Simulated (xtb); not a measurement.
C2H6S, charge +1, doublet, geometry from GFN2-xTB (a state made from the parent by changing its charge; the spin is typed, not shown lowest); GFN2-xTB with ALPB(water) in xtb.

This input is right and runs as meant.

Here is a job for xtb.
```
$ xtb mol.xyz --gfn 2 --chrg 1 --uhf 1 --alpb water --json

# file mol.xyz
9

C     -1.43904182     0.84595927    -0.02512524
C     -0.62941912    -0.39779366    -0.25262934
S      1.12093642    -0.32276953     0.12537437
H     -2.47668716     0.65734324    -0.29457637
H     -1.08365230     1.68105082    -0.62984764
H     -1.41735694     1.16234491     1.01832992
H     -1.02183050    -1.25009889     0.32381392
H     -0.69358380    -0.73987672    -1.29740673
H      1.16889363     0.96455548     0.54022447
```

It converges to -10.17417 Eh.

Edit:
```diff
-$ xtb mol.xyz --gfn 2 --chrg 1 --uhf 1 --alpb water --json
+$ xtb mol.xyz --gfn 2 --uhf 1 --alpb water --json
+# file .CHRG
+2
+
```

Q: What does the program do after this edit?

A: A .CHRG file left from another job sets the charge, as no --chrg was typed. The run ends without an error, but with the wrong result: -9.72953 Eh against -10.17417 Eh for the correct input (279.0 kcal/mol). Signs: gap 0.81 eV in place of 5.38 eV; gradient norm 0.070 Eh/bohr in place of 0.008 Eh/bohr.

Edit:
```diff
 9
-
```

Q: Predict the outcome of the edited job.

A: The XYZ file lacks its comment line. The program stops before any SCF cycle: `-1- Error: Atom number missmatch in xyz file`.

Edit:
```diff
-$ xtb mol.xyz --gfn 2 --chrg 1 --uhf 1 --alpb water --json
+$ xtb mol.xyz --gfn 2 --chrg 1 --uhf 1 --alpb water --solvent --json
```

Q: What happens when this is run?

A: An option is misspelt. The program ignores the option; the run is otherwise unchanged.

Edit:
```diff
-$ xtb mol.xyz --gfn 2 --chrg 1 --uhf 1 --alpb water --json
+$ xtb mol.xyz --gfn 2 --chrg 1 --uhf 1 --alpb water --iterations 3 --json
```

Q: What does the program do after this edit?

A: --iterations 3 is too few SCF cycles. The run doesn't converge: `-1- scf: Self consistent charge iterator did not converge`.
